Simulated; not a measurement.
Program: an electronic-structure code.

The input (input.yaml):

```yaml
crystal:
  periodic: [false, false, false]
  atoms:
    - { symbol: "N", position_ang: [-0.490397, 1.483331, -0.545807] }
    - { symbol: C, position_ang: [-0.867823, 0.255386, 0.200575] }
    - { symbol: Si, position_ang: [0.738485, -0.721057, 0.503484] }
    - { symbol: O, position_ang: [0.514374, -2.363852, 0.51609] }
    - { symbol: O, position_ang: [1.684418, -0.21484, -0.756065] }
    - { symbol: H, position_ang: [-0.092348, 2.162929, 0.101787] }
    - { symbol: H, position_ang: [-1.31867, 1.929306, -0.938373] }
    - { symbol: H, position_ang: [-1.463807, 0.439499, 1.110719] }
    - { symbol: H, position_ang: [-1.499765, -0.350185, -0.465219] }
    - { symbol: H, position_ang: [1.329581, -0.443666, 1.837712] }
    - { symbol: H, position_ang: [0.357689, -2.755761, -0.354454] }
    - { symbol: H, position_ang: [1.185262, 0.52391, -1.176449] }
magnetization:
  spin_polarized: true
  initial_magnetization: 1
basis:
  gaussian: { orbitals: "6-31G*" }
hamiltonian:
  xc: r2scan
neb:
  order_check: false
  images: 7
  f_tol: 0.03
  max_iterations: 8
  final_atoms:
    - { symbol: "N", position_ang: [-1.03629811, 1.68464334, -0.09515004] }
    - { symbol: C, position_ang: [-1.07487692, 0.22621143, 0.17253061] }
    - { symbol: Si, position_ang: [0.6386704, -0.53580596, 0.27856688] }
    - { symbol: O, position_ang: [0.68463423, -2.17457562, 0.56774433] }
    - { symbol: O, position_ang: [1.31494036, -0.11165115, -1.18584309] }
    - { symbol: H, position_ang: [-0.54012006, 2.14742157, 0.667356] }
    - { symbol: H, position_ang: [-0.46237572, 1.84053081, -0.92454015] }
    - { symbol: H, position_ang: [-1.6451075, 0.06057633, 1.09663813] }
    - { symbol: H, position_ang: [-1.66732328, -0.2440095, -0.62657447] }
    - { symbol: H, position_ang: [1.41897872, 0.03614718, 1.41056413] }
    - { symbol: H, position_ang: [0.18060918, -2.7177862, -0.05469273] }
    - { symbol: H, position_ang: [2.26526771, -0.26670224, -1.2725996] }
  initial_path:
    images:
      - { positions_ang: [[-0.490397, 1.483331, -0.545807], [-0.867823, 0.255386, 0.200575], [0.738485, -0.721057, 0.503484], [0.514374, -2.363852, 0.51609], [1.684418, -0.21484, -0.756065], [-0.092348, 2.162929, 0.101787], [-1.31867, 1.929306, -0.938373], [-1.463807, 0.439499, 1.110719], [-1.499765, -0.350185, -0.465219], [1.329581, -0.443666, 1.837712], [0.357689, -2.755761, -0.354454], [1.185262, 0.52391, -1.176449]] }
      - { positions_ang: [[-0.53495947, 1.51080895, -0.47780449], [-0.90233097, 0.26143132, 0.20604287], [0.69561533, -0.71664924, 0.48439062], [0.49756679, -2.35560954, 0.50744651], [1.6711819, -0.2594903, -0.77819127], [-0.03408873, 2.13571088, 0.11760593], [-1.32055449, 1.92443867, -0.965953], [-1.47528766, 0.41932429, 1.12406863], [-1.53272357, -0.31763439, -0.46418257], [1.31563877, -0.40191637, 1.80592067], [0.44087781, -2.76866931, -0.33609242], [1.25606327, 0.51325503, -1.18925148]] }
      - { positions_ang: [[-0.57952194, 1.53828691, -0.40980198], [-0.93683894, 0.26747663, 0.21151073], [0.65274567, -0.71224147, 0.46529725], [0.48075958, -2.34736708, 0.49880302], [1.6579458, -0.3041406, -0.80031753], [0.02417054, 2.10849275, 0.13342486], [-1.32243897, 1.91957135, -0.993533], [-1.48676832, 0.39914958, 1.13741827], [-1.56568213, -0.28508378, -0.46314614], [1.30169655, -0.36016675, 1.77412934], [0.52406662, -2.78157761, -0.31773085], [1.32686454, 0.50260007, -1.20205396]] }
      - { positions_ang: [[-0.62408441, 1.56576486, -0.34179948], [-0.97134691, 0.27352195, 0.2169786], [0.609876, -0.70783371, 0.44620387], [0.46395236, -2.33912461, 0.49015953], [1.64470971, -0.34879089, -0.8224438], [0.08242982, 2.08127463, 0.14924379], [-1.32432346, 1.91470402, -1.021113], [-1.49824897, 0.37897487, 1.1507679], [-1.5986407, -0.25253317, -0.46210971], [1.28775432, -0.31841712, 1.742338], [0.60725543, -2.79448592, -0.29936927], [1.39766581, 0.4919451, -1.21485644]] }
      - { positions_ang: [[-0.66864688, 1.59324281, -0.27379697], [-1.00585488, 0.27956727, 0.22244646], [0.56700633, -0.70342595, 0.4271105], [0.44714515, -2.33088215, 0.48151605], [1.63147361, -0.39344119, -0.84457006], [0.14068909, 2.05405651, 0.16506272], [-1.32620794, 1.9098367, -1.048693], [-1.50972963, 0.35880016, 1.16411754], [-1.63159926, -0.21998256, -0.46107328], [1.2738121, -0.27666749, 1.71054667], [0.69044424, -2.80739423, -0.2810077], [1.46846708, 0.48129013, -1.22765892]] }
      - { positions_ang: [[-0.76055969, 1.61609294, -0.22913523], [-1.02311039, 0.26622831, 0.2099675], [0.58492235, -0.66152095, 0.38997459], [0.50651742, -2.29180552, 0.50307312], [1.5523403, -0.32299368, -0.92988832], [-0.0295132, 2.07739777, 0.29063604], [-1.11024989, 1.89251022, -1.01765479], [-1.5435741, 0.2842442, 1.14724768], [-1.64053027, -0.22598929, -0.50244857], [1.31010375, -0.19846382, 1.63555104], [0.56298547, -2.78499222, -0.22442896], [1.66766723, 0.29429204, -1.23889409]] }
      - { positions_ang: [[-0.8524725, 1.63894308, -0.1844735], [-1.0403659, 0.25288935, 0.19748853], [0.60283837, -0.61961595, 0.35283869], [0.56588969, -2.25272888, 0.52463019], [1.47320698, -0.25254617, -1.01520657], [-0.19971549, 2.10073904, 0.41620936], [-0.89429183, 1.87518375, -0.98661658], [-1.57741857, 0.20968824, 1.13037783], [-1.64946127, -0.23199603, -0.54382387], [1.34639541, -0.12026016, 1.5605554], [0.43552671, -2.76259022, -0.16785022], [1.86686739, 0.10729395, -1.25012926]] }
      - { positions_ang: [[-0.9443853, 1.66179321, -0.13981177], [-1.05762141, 0.23955039, 0.18500957], [0.62075438, -0.57771095, 0.31570278], [0.62526196, -2.21365225, 0.54618726], [1.39407367, -0.18209866, -1.10052483], [-0.36991777, 2.1240803, 0.54178268], [-0.67833378, 1.85785728, -0.95557836], [-1.61126304, 0.13513229, 1.11350798], [-1.65839228, -0.23800276, -0.58519917], [1.38268707, -0.04205649, 1.48555977], [0.30806795, -2.74018821, -0.11127148], [2.06606755, -0.07970415, -1.26136443]] }
      - { positions_ang: [[-1.03629811, 1.68464334, -0.09515004], [-1.07487692, 0.22621143, 0.17253061], [0.6386704, -0.53580596, 0.27856688], [0.68463423, -2.17457562, 0.56774433], [1.31494036, -0.11165115, -1.18584309], [-0.54012006, 2.14742157, 0.667356], [-0.46237572, 1.84053081, -0.92454015], [-1.6451075, 0.06057633, 1.09663813], [-1.66732328, -0.2440095, -0.62657447], [1.41897872, 0.03614718, 1.41056413], [0.18060918, -2.7177862, -0.05469273], [2.26526771, -0.26670224, -1.2725996]] }
```

Run as:

```bash
$ dft run input.yaml --threads 2 --pin off --max-ram 3072MiB --backend cpu --events-out ev --progress --plain --runs-dir out
```

Task: What does the program answer?

Result: The program refused the input.

```
Error: a molecule whose nuclei and cores have a total charge of 50 cannot have a net charge of 0 together with 1 unpaired electrons
```

Timing: the r2SCAN/6-31G* path search behind this (12 atoms in its input) lasted 0.04 s of wall time on 2 threads of Arm Neoverse V1. The host was shared with other jobs. The program was a development build.
